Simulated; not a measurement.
Input (CCSD(T)/aug-cc-pV(D+d)Z):
A basis named .json is the Basis Set Exchange file of that set.

Input:
```yaml
crystal:
  periodic: [false, false, false]
  atoms:
    - {symbol: Si, position_ang: [-0.04756189, -0.95901857, 0.27984017]}
    - {symbol: Cl, position_ang: [1.73900744, 0.36591280, -0.03557094]}
    - {symbol: Cl, position_ang: [-1.69804253, 0.50996005, -0.12608197]}
    - {symbol: H, position_ang: [-0.03053696, -1.46357839, -1.16966282]}
basis:
  gaussian:
    orbitals: aug-cc-pV_D+d_Z.json
total_charge: -1
magnetization: {spin_polarized: false}
correlation: {method: ccsd_t, electrons: outside_noble_gas}
output: {forces: true}
```

Output:

```
Functional definition: HF
integrals: 0.15 GiB planned
1031 factors; integrals over basis functions are off by at most 6.9e-4 eV
mean field: 0.42 GiB planned
mean field evaluation 1: about -32888.2366 eV, gradient 1.4e1 eV
mean field evaluation 2: about -32888.2809 eV, gradient 1.4e1 eV
mean field evaluation 4: about -32889.0368 eV, gradient 1.5e0 eV
mean field evaluation 8: about -32889.0625 eV, gradient 1.4e-1 eV
mean field evaluation 16: about -32888.8637 eV, gradient 6.3e0 eV
mean field -32889.06280649 eV, -1208.6507651311 hartree, gradient 4.1e-6 eV, S^2 0.000000; 0 other end points of the search recorded, 0 dependent functions left out
15 core orbitals not correlated
reference -32889.06280649 eV, -1208.6507651311 hartree; 10, 10 occupied and 80, 80 virtual orbitals, 1031 factors
densities: 0.53 GiB planned
second order -11.13110078 eV of doubles, -0.00000000 eV of singles
coupled cluster: 0.38 GiB planned
cycle   1  -11.90274777 eV  change   -7.7e-1 eV  update   8.0e-2
cycle   2  -12.18990014 eV  change   -2.9e-1 eV  update   2.6e-2
cycle   3  -12.23972477 eV  change   -5.0e-2 eV  update   1.1e-2
cycle   4  -12.23617276 eV  change    3.6e-3 eV  update   3.0e-3
cycle   5  -12.23497554 eV  change    1.2e-3 eV  update   1.1e-3
cycle   6  -12.23500736 eV  change   -3.2e-5 eV  update   4.6e-4
cycle   7  -12.23507901 eV  change   -7.2e-5 eV  update   1.9e-4
cycle   8  -12.23511463 eV  change   -3.6e-5 eV  update   8.3e-5
cycle   9  -12.23511348 eV  change    1.1e-6 eV  update   3.2e-5
cycle  10  -12.23510316 eV  change    1.0e-5 eV  update   1.1e-5
cycle  11  -12.23510314 eV  change    1.7e-8 eV  update   4.3e-6
perturbative correction -0.40365677 eV, -0.0148341128 hartree
the calculation of the forces begins
Total energy: -32901.70156640 eV, -1209.1152309910 hartree
Atom 0 at    -0.047562    -0.959019     0.279840 Å, force    -0.013946    -0.274092     0.093358 eV/Å
Atom 1 at     1.739007     0.365913    -0.035571 Å, force     0.148045     0.131267    -0.034578 eV/Å
Atom 2 at    -1.698043     0.509960    -0.126082 Å, force    -0.134529     0.143109    -0.042019 eV/Å
Atom 3 at    -0.030537    -1.463578    -1.169663 Å, force     0.000430    -0.000284    -0.016762 eV/Å
Dipole moment:     0.004964     0.073461    -0.071581 e Å
```
